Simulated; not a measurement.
Input:

```yaml
crystal:
  periodic: [false, false, false]
  atoms:
    - { symbol: B, position_ang: [0.027063, -0.644397, -0.419617] }
    - { symbol: H, position_ang: [0.006198, 0.25448, 1.804096] }
    - { symbol: Cl, position_ang: [1.530281, 0.165047, -0.776521] }
    - { symbol: Cl, position_ang: [-1.51342, 0.103419, -0.761783] }
    - { symbol: Br, position_ang: [0.068683, -2.532449, 0.244568] }
    - { symbol: H, position_ang: [0.017195, -0.4314, 2.028457] }
basis:
  gaussian: { orbitals: def2-SVP }
hamiltonian:
  xc: pbe
relax:
  f_tol: 0.03
  max_steps: 50
```

Run as:

```bash
$ dft run input.yaml --threads 2 --pin off --max-ram 3072MiB --backend cpu --events-out ev --progress --plain --runs-dir out
```

Hardware: 2 threads of Arm Neoverse V2, on a shared host.

Roughly how long does this run take, and how much memory?

12 s, with a peak of 0.13 GiB, for 8 ionic steps.
